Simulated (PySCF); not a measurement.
Several orderings of computed values.

All species are isolated and taken at one optimised geometry, non-relativistic unless stated. Electronic properties by PySCF.

The conformers computed, where there is a choice (atom-mapped SMILES and torsion angles):
- `[CH3:1][O:2][C:3]([CH3:4])([CH3:5])[CH3:6]`: C1–O2–C3–C4 62°
- `[CH3:1][S:2][c:3]1[o:4][cH:5][c:6]([CH3:7])[p:8]1`: C1–S2–C3–O4 0°
- `[CH3:1][O:2][CH2:3][CH:4]([CH3:5])[CH3:6]`: C1–O2–C3–C4 -179°, O2–C3–C4–C5 64°
- `[CH3:1][CH:2]([CH3:3])[CH2:4][CH2:5][OH:6]`: C1–C2–C4–C5 173°, C2–C4–C5–O6 -175°, H–O6–C5–C4 56°
- `[O:1]=[P@@H:2]([PH2:3])[CH:4]1[CH2:5][CH2:6][CH2:7]1`: O1–P2–C4–C5 -76°, H–P3–P2–O1 -57°, H–P3–P2–O1 -150°
- `[CH3:1][O:2][C@H:3]([F:4])[SiH2:5][SiH2:6][F:7]`: C1–O2–C3–F4 -67°, O2–C3–Si5–Si6 50°, C3–Si5–Si6–F7 180°

The conformers of `PP1CCOCC1` aren't listed.

Question: Rank by smallest rotational constant, lowest first (GFN2-xTB).
A. `COCC(C)C`
B. `CC(CCO)C`
C. `CSC1=PC(C)=CO1`
D. `COC(C)(C)C`

Answer: C (0.740 GHz), B (1.492 GHz), A (1.615 GHz), D (2.725 GHz).

By how much do the two ends of that ranking differ?

By 1.985 GHz, between `COC(C)(C)C` and `CSc1occ(C)p1`.

Question: Rank by lowest triplet excitation (Tamm–Dancoff), lowest first (TDA wB97X-D/def2-SVPD at GFN2-xTB geometries).
A. `CO[C@H](F)[SiH2][SiH2]F`
B. `CC(C)CCO`
C. `COC(C)(C)C`
D. `O=[P@@H](P)C1CCC1`
E. `CSC1=PC(C)=CO1`

Answer: E (2.88 eV), D (5.55 eV), A (5.82 eV), B (7.01 eV), C (7.40 eV).

By how much do the two ends of that ranking differ?

By 4.52 eV, between `COC(C)(C)C` and `CSc1occ(C)p1`.

Question: Rank by lowest singlet excitation, lowest first (TDDFT wB97X-D/def2-SVPD at GFN2-xTB geometries).
A. `CC(C)CCO`
B. `PP1CCOCC1`
C. `CO[C@H](F)[SiH2][SiH2]F`
D. `CSc1occ(C)p1`
E. `COC(C)(C)C`
F. `O=[P@@H](P)C1CCC1`

Answer: D (4.50 eV), B (5.73 eV), F (6.37 eV), C (6.63 eV), A (7.25 eV), E (7.45 eV).

Question: Rank by dipole moment, lowest first (wB97X-D/def2-SVPD at GFN2-xTB geometries).
A. `COC(C)(C)C`
B. `CC(C)CCO`
C. `O=[P@@H](P)C1CCC1`
D. `CSc1occ(C)p1`

Answer: A (1.29 D), B (1.86 D), D (2.67 D), C (4.31 D).

Question: Rank by HOMO–LUMO gap, highest first (wB97X-D/def2-SVPD at GFN2-xTB geometries).
A. `PP1CCOCC1`
B. `CSc1occ(C)p1`
C. `CC(C)CCO`
D. `[SiH3]c1cnn[nH]1`
E. `F[SiH2][SiH2][C@H](OC)F`
F. `COC(C)(C)C`
G. `O=[P@@H](P)C1CCC1`

Answer: C (12.03 eV), F (11.50 eV), E (11.12 eV), G (10.85 eV), D (10.74 eV), A (9.93 eV), B (8.38 eV).

By how much do the two ends of that ranking differ?

By 3.65 eV, between `CC(C)CCO` and `CSc1occ(C)p1`.

Question: Rank by electronic spatial extent ⟨r²⟩ about the centre of nuclear charge, highest first (wB97X-D/def2-SVPD at GFN2-xTB geometries).
A. `c1nn[nH]c1[SiH3]`
B. `CSC1=PC(C)=CO1`
C. `COC(C)(C)C`
D. `CC(C)CCO`
E. `O=[P@@H](P)C1CCC1`

Answer: B (1515 bohr²), E (1107 bohr²), D (842 bohr²), A (714 bohr²), C (641 bohr²).

Give the two extremes of that set in Å².

`COC(C)(C)C`: 180 Å²; `CSc1occ(C)p1`: 424 Å².

Cost: 8 timed runs behind this (inputs of 11 to 18 atoms) took 26 to 82 s of wall time each (median 49 s), on one thread of various Arm Neoverse processors (where recorded). Some hosts were shared, so the times are rough.
